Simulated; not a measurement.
A set of 12 reactions (substitution), with CCSD(T)/CBS values in kJ/mol:

```tsv
reaction	ΔE
`CC(C)[O][Ga]([SH])[CH](C)C` + `CC(C)[O][Cd][OH]` → `CC(C)[O][Cd][O]C(C)C` + `C[CH](C)[Ga]([OH])[SH]`	-7.9
`C#C[C]([SiH3])([InH2])O[SiH3]` + H₂S → `C#CS` + `[SiH3]O[CH]([SiH3])[InH2]`	41.0
`C#COC=C` + `O=CN[SiH3]` → `C=CN([SiH3])C=O` + `C#CO`	-13.7
`FCO[SiH2]F` + `N=CCl` → `FC/N=C/Cl` + `O[SiH2]F`	-26.0
`C=[C](C)[AlH][CH3]` + `[OH][In]([Cl])[Br]` → `C[O][In]([Cl])[Br]` + `C=[CH][AlH][CH3]`	67.2
`FC(F)(F)Cc1ccccc1` + `C=CCO` → `C=CCOC(F)(F)F` + `Cc1ccccc1`	7.8
`ClCC1=CN1` + H–F → `FC1=CN1` + `CCl`	82.2
`C[CH2][Ge][OH]` + `[OH][Ge][SH]` → `C[O][Ge][SH]` + `[CH3][Ge][OH]`	52.4
`C=CB(N)CF` + `CCO` → `C=COCC` + `NBCF`	37.0
`C/C=C(\F)[SeH]` + CH₃OH → `C/C=C(\F)OC` + H₂Se	-4.0
`C=[C](C)[AlH][CH3]` + `[SeH][SnH3]` → `C[Se][SnH3]` + `C=[CH][AlH][CH3]`	14.2
`SSC1CO1` + NH₃ → `NC1CO1` + `SS`	15.9
```

Computed with an electronic-structure code on PBE0-D4/def2-TZVP structures; ΔE is electronic, products minus reactants. CCSD(T)/CBS adds triple-zeta CCSD(T) − MP2 to the extrapolated MP2 energy (def2 sets, frozen cores). This one scheme is used for every species. Double bonds are as drawn, so ΔE can hold a change between cis and trans. DFT in def2-TZVPP. B3LYP here is the variant with VWN-RPA as its local correlation; programs differ in this. Elements past krypton have def2 core potentials. For Br, Cd, Ga, Ge, In, Se, Sn outer-core shells are correlated without core-valence functions, which leaves a few kJ/mol of doubt a bond. Scalar relativity is left out up to krypton. One conformer a species, not always the lowest.

Problem. Give the mean, mean absolute and largest difference (level minus CCSD(T)/CBS, kJ/mol) for: PBE-D4, PBE0-D4, B3LYP-D4, ωB97X-V, ωB97M-V, B2PLYP, PBE, r2SCAN, PBE0, HF/def2-TZVPP, MP2/def2-TZVPP, CCSD/def2-TZVPP, CCSD(T)/def2-TZVPP, MP2/CBS(def2). (An estimate is asked.)

Solution. The calculation gave: 
```tsv
level	mean	mean absolute	largest
PBE-D4	-4.0	5.1	-18.8
PBE0-D4	-3.3	4.6	-12.7
B3LYP-D4	-4.2	5.2	-16.6
ωB97X-V	-4.6	6.3	-17.8
ωB97M-V	-3.5	4.9	-16.0
B2PLYP	-4.1	5.2	-15.6
PBE	-5.5	6.9	-24.3
r2SCAN	-5.5	6.8	-21.5
PBE0	-4.7	6.1	-17.7
HF/def2-TZVPP	-7.4	11.6	-21.6
MP2/def2-TZVPP	1.2	2.6	5.8
CCSD/def2-TZVPP	-2.2	3.0	-7.3
CCSD(T)/def2-TZVPP	-1.9	2.3	-6.0
MP2/CBS(def2)	3.1	4.4	11.5
```

The largest T1 diagnostic in the set is 0.016, for `CC(C)[O][Cd][OH]` (customary mark 0.02).

CCSD(T)/CBS is a level of theory with its own doubt, and the functionals carry their triple-zeta basis error, so these figures describe this set and don't rank the functionals.

Wall times of runs on species here (2 to 24 atoms): PBE-D4/def2-TZVPP single point (46 runs), 0.2 to 12 s each on 2 to 4 threads, plus one NVIDIA H100 GPU for 9 of the runs; wB97X-V/def2-TZVPP single point (46 runs), 0.4 to 15 s each on 2 to 4 threads, plus one NVIDIA H100 GPU for 9 of the runs; wB97M-V/def2-TZVPP single point (46 runs), 0.55 to 21 s each on 2 to 4 threads, plus one NVIDIA H100 GPU for 9 of the runs; PBE0-D4/def2-TZVP vibrational analysis (34 runs), 1.2 s to 4 min each on 2 to 4 threads, plus one NVIDIA H100 GPU for 5 of the runs. They ran on various AMD EPYC, Arm Neoverse and Intel Xeon processors (where recorded). Some hosts and some GPUs were shared, so the times are rough. The program was a development build.
